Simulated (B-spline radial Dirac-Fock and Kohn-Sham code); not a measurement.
**Scattering functions of Lr⁶⁷⁺**

System: lawrencium as Lr⁶⁷⁺, [Ar] 3d10 4s2 4p6.

Input file task.json (cfg lists n, l and occupation; rrms is the nuclear radius in fm):

```json
{"items": [{
  "Z": 103,
  "q": 67,
  "cfg": [[1, 0, 2], [2, 0, 2], [2, 1, 6], [3, 0, 2], [3, 1, 6], [3, 2, 10], [4, 0, 2], [4, 1, 6]],
  "A": 266,
  "rrms": 5.9465,
  "do": ["scatter"],
  "s": [0.0, 0.05, 0.1, 0.15, 0.2, 0.25, 0.3, 0.35, 0.4, 0.45, 0.5, 0.6, 0.7, 0.8, 0.9, 1.0, 1.1, 1.2, 1.4, 1.6, 1.8, 2.0, 2.5, 3.0, 3.5, 4.0, 5.0, 6.0],
  "pz": [0, 0.1, 0.2, 0.3, 0.4, 0.5, 0.6, 0.8, 1.0, 1.2, 1.4, 1.6, 1.8, 2.0, 2.5, 3.0, 4.0, 5.0, 7.0, 10.0, 15.0, 20.0, 30.0, 40.0, 60.0, 100.0],
  "hv_scatter": [1000, 2000, 10000, 20000, 30000, 100000, 200000, 1000000]
}]}
```

Run with: `python xray_run.py task.json out`

The computed values come from a radial B-spline solver: relativistic Hartree-Fock (Dirac-Fock) wave functions, averaged over the configuration. f₀ is the Fourier transform of the spherical electron density, S the Waller-Hartree incoherent function, and s = sin θ/λ. The electron scattering factor follows from the Mott-Bethe formula f_e = 0.023934 Å⁻¹·(Z − f₀)/s².

| s (Å⁻¹) | f₀ | S | f_e (Å) |
| --- | --- | --- | --- |
| 0 | 36.000 | 0.000 | – |
| 0.05 | 35.983 | 0.017 | 641.593 |
| 0.1 | 35.933 | 0.068 | 160.519 |
| 0.15 | 35.849 | 0.152 | 71.431 |
| 0.2 | 35.732 | 0.269 | 40.250 |
| 0.25 | 35.583 | 0.417 | 25.817 |
| 0.3 | 35.402 | 0.595 | 17.977 |
| 0.35 | 35.190 | 0.801 | 13.249 |
| 0.4 | 34.949 | 1.034 | 10.180 |
| 0.45 | 34.679 | 1.291 | 8.075 |
| 0.5 | 34.382 | 1.571 | 6.569 |
| 0.6 | 33.712 | 2.187 | 4.607 |
| 0.7 | 32.951 | 2.866 | 3.422 |
| 0.8 | 32.112 | 3.589 | 2.651 |
| 0.9 | 31.210 | 4.340 | 2.121 |
| 1 | 30.260 | 5.108 | 1.741 |
| 1.1 | 29.274 | 5.881 | 1.458 |
| 1.2 | 28.268 | 6.651 | 1.242 |
| 1.4 | 26.242 | 8.161 | 0.937 |
| 1.6 | 24.267 | 9.615 | 0.736 |
| 1.8 | 22.405 | 10.999 | 0.595 |
| 2 | 20.695 | 12.303 | 0.492 |
| 2.5 | 17.140 | 15.162 | 0.329 |
| 3 | 14.447 | 17.448 | 0.235 |
| 3.5 | 12.308 | 19.339 | 0.177 |
| 4 | 10.517 | 21.014 | 0.138 |
| 5 | 7.783 | 23.923 | 0.091 |
| 6 | 6.129 | 26.279 | 0.064 |

f₀ starts at the number of electrons, 36, and has fallen to half at s ≈ 2.38 Å⁻¹. The sum of ⟨r²⟩ over the electrons is 0.9158 bohr². For an ion f_e diverges as s goes to zero, because of the net charge.
